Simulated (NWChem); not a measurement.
```csv
,SMILES,formula,geometry optimised at
A,[CH3][Al]([OH])[I],CH4AlIO,PBE0/def2-SVP
B,[NH2][HfH2][NH2],HfN2H6,PBE0/def2-SVP
C,[CH3][Al]([F])[SiH3],CH6AlFSi,PBE0/def2-SVP
D,CC1OCO1,C3H6O2,PBE0/def2-SVP
```

### Question
Rank by dipole moment, lowest first, as NWChem gives it at PBE/def2-SVP; def2 core potentials past Kr. Flexible species stand in one conformer each, which need not be the lowest.

### Answer
D (0.37 D), A (0.94 D), C (1.66 D), B (2.83 D)
